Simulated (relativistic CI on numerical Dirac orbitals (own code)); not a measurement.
## Energy levels of Rf³²⁺

Calculated at this level of theory: Dirac-Coulomb-Breit CI, separate exchange-only KLI orbitals for each configuration, model QED, unscaled Slater integrals (own radial code, finite nucleus).

Configuration list (outside the closed core [Kr] 4d10 4f14): 5s2.5p6.5d4, 5s2.5p6.5d3.5f, 5s2.5p5.5d5, 5s2.5p6.5d3.5g, 5s2.5p6.5d3.6s, 5s.5p6.5d5, 5s2.5p6.5d2.5f.6s, 5s2.5p6.5d3.6p, 5s.5p6.5d4.5f, 5s2.5p6.5d2.6s.6p, 5s2.5p6.5d3.6d, 5s2.5p6.5d2.6s2, 5s2.5p6.5d.5f.6s2, 5s2.5p6.5d.5g.6s2, 5s2.5p6.5d.6s2.6p, 5p6.5d6, 5p5.5d7. Double excitations out of closed p, d and f shells are left out; levels of such configurations are missing from the list, as are those of other unlisted configurations, and high levels can miss mixing partners.

The lowest level is 5s2.5p6.5d4 3P_0, with 61 % of that term; Hund's rules for 5s2.5p6.5d4 give 5D with J = 0, of which the calculation keeps J, while another term leads.

```csv
No.,Configuration,Term,J,E (cm⁻¹),%,Next component (%),Landé g
1,5s2.5p6.5d4,3P,0,0,61,25 5D,
2,5s2.5p6.5d4,5D,1,175490,56,44 3P,1.498
3,5s2.5p6.5d4,3F,4,207394,28,25 1G,1.064
4,5s2.5p6.5d4,5D,2,212886,30,19 3D,1.196
5,5s2.5p6.5d4,3F,3,220604,31,20 3G,1.113
6,5s2.5p6.5d4,5D,0,372577,67,23 1S,
7,5s2.5p6.5d4,5D,2,373224,56,13 1D,1.309
8,5s2.5p6.5d4,3H,4,382128,40,34 5D,1.145
9,5s2.5p6.5d4,5D,3,384726,49,30 3G,1.189
10,5s2.5p6.5d4,3H,5,396671,66,34 3G,1.086
11,5s2.5p6.5d4,3D,1,405600,44,39 3P,1.060
12,5s2.5p6.5d4,1I,6,405998,54,46 3H,1.073
13,5s2.5p6.5d4,3F,3,413679,45,22 3D,1.063
14,5s2.5p6.5d4,3G,4,417477,53,40 1G,1.036
15,5s2.5p6.5d4,3F,2,419744,34,29 3P,1.077
16,5s2.5p6.5d4,3F,2,450198,52,29 3P,0.976
17,5s2.5p6.5d4,3F,4,462153,65,29 1G,1.183
18,5s2.5p6.5d4,1D,2,491405,46,27 3P,1.106
19,5s2.5p6.5d4,3P,0,530699,51,49 1S,
20,5s2.5p6.5d4,5D,4,580134,40,24 3H,1.177
21,5s2.5p6.5d4,3F,3,582172,41,33 5D,1.217
22,5s2.5p6.5d4,3D,1,593751,47,29 3P,1.028
23,5s2.5p6.5d4,3G,5,599747,66,34 3H,1.141
24,5s2.5p6.5d4,3H,6,602834,54,46 1I,1.088
25,5s2.5p6.5d4,3F,2,616891,45,37 3P,1.063
26,5s2.5p6.5d4,3D,3,622324,36,30 1F,1.090
27,5s2.5p6.5d4,1S,0,638924,72,23 3P,
28,5s2.5p6.5d4,3P,1,655309,88,9 3D,1.403
29,5s2.5p6.5d4,3F,3,656799,64,33 1F,1.061
30,5s2.5p6.5d4,1G,4,660187,63,24 3F,1.054
31,5s2.5p6.5d4,1D,2,666919,57,27 3P,1.122
32,5s2.5p6.5d4,3F,4,802618,46,21 1G,1.171
33,5s2.5p6.5d4,1D,2,824406,31,25 3D,1.127
34,5s2.5p6.5d4,3P,0,883506,55,42 1S,
35,5s2.5p5.5d5,5D°,4,1295088,30,26 3F°,1.343
36,5s2.5p5.5d5,3P°,2,1313586,24,18 3D°,1.266
37,5s2.5p5.5d5,3D°,3,1342903,29,21 5P°,1.312
38,5s2.5p5.5d5,3D°,1,1382726,32,14 3P°,0.837
39,5s2.5p5.5d5,7P°,4,1458160,38,15 3G°,1.379
40,5s2.5p5.5d5,5P°,3,1480523,22,19 3F°,1.341
41,5s2.5p5.5d5,5F°,5,1484170,34,29 5G°,1.266
42,5s2.5p5.5d5,5P°,2,1486688,20,19 3F°,1.212
43,5s2.5p5.5d5,3H°,6,1489223,36,35 5G°,1.198
44,5s2.5p5.5d5,5P°,1,1492813,36,29 3P°,1.601
45,5s2.5p5.5d5,5D°,3,1495292,27,20 5F°,1.272
```

Energies count from the lowest computed level; ° marks odd parity.

The mean weight of the leading LS term, summed over parents, in these 45 levels is 46 %, and that of the leading jj configuration (from the same eigenvectors) 96 %, so jj coupling describes them better and the LS labels are nominal.

At this charge energies of transitions that change n are usually good to better than 1 %, and those within a shell (Δn = 0) to a few per cent. Terms inside the open d or f shell come out 10 to 20 % too wide with unscaled integrals.

LS names give the leading component of a level, which can be under half, so a name can repeat, a term be missing and a line seem to break the LS rules.

Time and hardware: the run behind this took 1.6 s (wall time) on one thread of Intel Xeon 6975P-C (Granite Rapids). The host was shared, so the time is rough.
